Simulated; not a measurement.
`C[SiH2]O[SiH2]F` → `[CH2]` (triplet) + `F[SiH2]O[SiH3]` at 400 K and 1 bar (formal loss of a carbene).

Gas-phase electronic energies from the program, PBE0-D4/def2-TZVP geometries. CCSD(T)/CBS is the MP2 limit (def2-TZVPP, def2-QZVPP) plus CCSD(T) − MP2 in def2-TZVPP, frozen cores. This one scheme is used for every species. Triplets are unrestricted, without spin–orbit coupling. One conformer a species, not always the lowest.

| species | CCSD(T)/CBS energy (Eh) | H − E (kJ/mol) | S (J/(mol·K)) |
| --- | --- | --- | --- |
| `C[SiH2]O[SiH2]F` | -795.56184 | 245.5 | 426.4 |
| `[CH2]` (triplet) | -39.09499 | 59.0 | 205.7 |
| `F[SiH2]O[SiH3]` | -756.28164 | 162.5 | 380.9 |

H − E and S are ideal-gas, rigid-rotor, harmonic terms from PBE0-D4/def2-TZVP, for one conformer and one mirror image of each species, with the whole ground term of open shells counted as degenerate. 1 Eh = 2625.50 kJ/mol, R = 8.31446 J/(mol·K).

Q: By hand: ΔE, ΔH, ΔS and ΔG.

A: ΔE = (-39.09499) + (-756.28164) − (-795.56184) = 0.18521 Eh = 486.3 kJ/mol. Δ(H − E) = 59.0 + 162.5 − 245.5 = -24.0, so ΔH = 462.3 kJ/mol. ΔS = 205.7 + 380.9 − 426.4 = 160.2 J/(mol·K). ΔG = 462.3 − 400 × (160.2)/1000 = 398.2 kJ/mol.

Q: By hand: the equilibrium constant, and the temperature at which ΔG would vanish if ΔH and ΔS stayed fixed.

A: log₁₀ K = −ΔG/(RT ln 10) = -52.0. ΔG = 0 at ΔH/ΔS = 2886 K, far beyond where these terms or the molecules hold.

The number of gas molecules changes by +1, which sets the sign of ΔS. A doubt of 5 kJ/mol in ΔE shifts log₁₀ K by 0.7 here. Other conformers and mirror images would add mixing entropy, several J/(mol·K) or more a flexible species. Modes under 60 cm⁻¹, often nearly free rotors, make the harmonic entropy too high. A triplet takes part, so the spin changes. These are equilibria of isolated gas molecules and say nothing of rates. Largest T1 diagnostic: 0.011 (customary marks: 0.02 for closed shells, 0.045 for open ones).

Wall times of runs on species here (3 to 12 atoms): PBE0-D4/def2-TZVPP single point (3 runs), 0.5 to 6 s each on 2 to 4 threads; CCSD(T)/def2-QZVPP single point, 5.5 s on 2 threads; MP2/def2-QZVPP single point (2 runs), 23 to 42 s each on 2 to 4 threads; PBE0-D4/def2-TZVP relaxation (3 runs), 2.4 s to 4 min each on 2 to 4 threads; CCSD(T)/def2-TZVPP single point (3 runs), 1 s to 6.1 min each on 2 to 4 threads; PBE0-D4/def2-TZVP vibrational analysis (3 runs), 1.9 s to 4.7 min each on 2 to 4 threads. They ran on AMD EPYC 7R13 or Arm Neoverse N1 (where recorded). Some hosts were shared, so the times are rough. The program was a development build.
